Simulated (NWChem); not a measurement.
|  | SMILES | formula | geometry optimised at |
|---|---|---|---|
| A | Cl[Si]I | SiICl, singlet | PBE0/def2-SVP |
| B | [OH][Sb]([OH])[F] | SbH2O2F | PBE0/def2-SVP |
| C | [SiH3][O][CdH] | CdSiH4O | PBE-D3(BJ)/def2-SVP |
| D | [GeH][I] | GeHI, singlet | PBE0/def2-SVP |

Rank by static isotropic polarisability, lowest first, as NWChem gives it at LDA (Slater exchange, VWN5)/def2-SVPD; def2 core potentials past Kr. Flexible species stand in one conformer each, which need not be the lowest.

B (49.5 bohr³), C (67.6 bohr³), D (74.7 bohr³), A (85.2 bohr³)
